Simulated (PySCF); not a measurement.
Isomers of C5H5NS, one GFN2-xTB conformer each. Single-point energies are computed at PBE0/pcSseg-1 (PySCF, gas phase, no added dispersion term), electronic only.

```
         SMILES  GFN2-xTB relative energy (kcal/mol)
[H]/N=C\c1cccs1                                  7.8
     C=Nc1cccs1                                  3.5
     C=Nc1ccsc1                                  7.8
     C=Cc1cncs1                                  0.0
     C=Cc1cnsc1                                  4.1
```

Conformers: `[H]/[N:1]=[CH:2]\[c:3]1[cH:4][cH:5][cH:6][s:7]1` with N1–C2–C3–C4 0°; `[CH2:1]=[N:2][c:3]1[cH:4][cH:5][cH:6][s:7]1` with C1–N2–C3–C4 180°; `[CH2:1]=[N:2][c:3]1[cH:4][cH:5][s:6][cH:7]1` with C1–N2–C3–C4 148°; `[CH2:1]=[CH:2][c:3]1[cH:4][n:5][cH:6][s:7]1` with C1–C2–C3–C4 180°; `[CH2:1]=[CH:2][c:3]1[cH:4][n:5][s:6][cH:7]1` with C1–C2–C3–C4 0°.

Question: What does PBE0/pcSseg-1 give for the same structures?

Answer: 
| SMILES | PBE0/pcSseg-1 E (Eh) | PBE0/pcSseg-1 (kcal/mol) | GFN2-xTB (kcal/mol) | point group |
| --- | --- | --- | --- | --- |
| [H]/N=C\c1cccs1 | -645.97142 | 0.0 | 7.8 | Cs |
| C=Cc1cncs1 | -645.97067 | 0.5 | 0.0 | Cs |
| C=Nc1cccs1 | -645.96120 | 6.4 | 3.5 | Cs |
| C=Cc1cnsc1 | -645.96099 | 6.6 | 4.1 | Cs |
| C=Nc1ccsc1 | -645.95830 | 8.2 | 7.8 | C1 |

GFN2-xTB puts C=Cc1cncs1 lowest instead; measured from each level's own lowest isomer, the values differ by up to 7.8 kcal/mol ([H]/N=C\c1cccs1: 7.8 against 0.0). As drawn, the lowest has an N–H bond, which the highest lacks. Neighbours under 2.5 kcal/mol apart ([H]/N=C\c1cccs1 and C=Cc1cncs1; C=Nc1cccs1 and C=Cc1cnsc1; C=Cc1cnsc1 and C=Nc1ccsc1) can change places with a better method, another conformer or zero-point energy.

Question: Which frontier levels, dipoles and rotational constants go with these structures?

Answer: 
```tsv
SMILES	HOMO (eV, PBE0/pcSseg-1)	LUMO (eV)	dipole (D)	A, B, C (MHz)
[H]/N=C\c1cccs1	-7.06	-1.66	3.09	5007, 1804, 1326
C=Cc1cncs1	-6.77	-1.58	1.52	5149, 1918, 1397
C=Nc1cccs1	-6.60	-1.71	0.90	5025, 1994, 1427
C=Cc1cnsc1	-6.91	-1.17	2.35	7135, 1508, 1245
C=Nc1ccsc1	-6.59	-1.20	1.18	6180, 1603, 1289
```

Timing: 5 timed runs behind this (PBE0/pcSseg-1 NMR shielding; inputs of 12 atoms) needed 12 to 27 s of wall time each (median 19 s), on one thread of Intel Xeon Platinum 8488C (where recorded). Some hosts were shared with other jobs, which can slow a run.
